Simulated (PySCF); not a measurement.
**Vibration and rotation of CdAt⁻**

RHF-CCSD(T) constants of CdAt⁻, ¹Σ⁺ (singlet), closed shell (PySCF, scalar-relativistic core potentials, basis sets Cd def2-SVPD with ECP28, At def2-SVPD with ECP60; masses 113.9034 and 209.9871 u):

* ωe: 58.6 cm⁻¹
* ωexe: 0.369 cm⁻¹
* Be: 0.020359 cm⁻¹
* αe: 0.000145 cm⁻¹
* D (centrifugal): 9.82e-09 cm⁻¹

Give the band origin of the fundamental and the first lines of its P and R branches.

ν0 = ωe − 2ωexe = 57.9 cm⁻¹, B0 = 0.020286, B1 = 0.020141 cm⁻¹.

```json
{"J″": "0", "P(J″) − ν0": "", "R(J″) − ν0": "0.040"}
{"J″": "1", "P(J″) − ν0": "-0.041", "R(J″) − ν0": "0.080"}
{"J″": "2", "P(J″) − ν0": "-0.081", "R(J″) − ν0": "0.120"}
{"J″": "3", "P(J″) − ν0": "-0.123", "R(J″) − ν0": "0.159"}
{"J″": "4", "P(J″) − ν0": "-0.164", "R(J″) − ν0": "0.199"}
{"J″": "5", "P(J″) − ν0": "-0.206", "R(J″) − ν0": "0.237"}
{"J″": "6", "P(J″) − ν0": "-0.248", "R(J″) − ν0": "0.276"}
```

Near which J would the R branch turn back, without centrifugal distortion?

At J ≈ (B0 + B1)/(2(B0 − B1)) − 1 ≈ 140.

Correlated steps freeze 4 core orbitals. Spin–orbit coupling is left out.
